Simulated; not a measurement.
Reactions of `[AlH2][BH]O[SiH3]`.

Gas-phase electronic energies from the program, PBE0-D4/def2-TZVP geometries. CBS: MP2 limit from def2 TZ/QZ plus the TZ coupled-cluster correction, frozen cores. This one scheme is used for every species. Double bonds are as drawn, so ΔE can hold a change between cis and trans. For Se outer-core shells are correlated without core-valence functions, which leaves a few kJ/mol of doubt a bond. Scalar relativity is left out up to krypton. Each species was taken in one conformer, which may not be the lowest. Close contacts that the SMILES don't draw, and that count in the energies: Se···Al 2.75 Å in `[AlH2][BH]C[SeH]`.

Question: Order these by ΔE at CCSD(T)/CBS, lowest first. (Estimate.)
A. `[AlH2][BH]O[SiH3]` + H₂S → `[SiH3]OBS` + `[AlH3]`
B. `[AlH2][BH]O[SiH3]` + `C/N=C\N` → `C/N=C/N[SiH3]` + `O[BH][AlH2]`
C. `[AlH2][BH]O[SiH3]` + H₂ → `[BH2][AlH2]` + `O[SiH3]`
D. `[AlH2][BH]O[SiH3]` + `CNC` → `C[N](C)[AlH2]` + `BO[SiH3]`
E. `[AlH2][BH]O[SiH3]` + `COB(O)S` → `COB(S)O[SiH3]` + `O[BH][AlH2]`
F. `[AlH2][BH]O[SiH3]` + `C[SeH]` → `[AlH2][BH]C[SeH]` + `O[SiH3]`
G. `[AlH2][BH]O[SiH3]` + `OB1CC1` → `[AlH2][O]B1CC1` + `BO[SiH3]`

Answer: G (-1.94 eV), D (-1.45 eV), A (-1.19 eV), E (-0.06 eV), B (+0.18 eV), F (+1.02 eV), C (+1.15 eV).

Largest T1 diagnostic: 0.014, for `O[BH][AlH2]`.

Wall times of runs on species here (2 to 13 atoms): PBE0-D4/def2-TZVP relaxation (19 runs), 0.15 to 85 s each on 2 to 4 threads, plus one NVIDIA H100 GPU for 2 of the runs; PBE0-D4/def2-TZVP vibrational analysis (14 runs), 0.15 s to 5.2 min each on 2 to 4 threads. They ran on various AMD EPYC, Arm Neoverse and Intel Xeon processors (where recorded). Some hosts and some GPUs were shared with other jobs. The program was a development build.
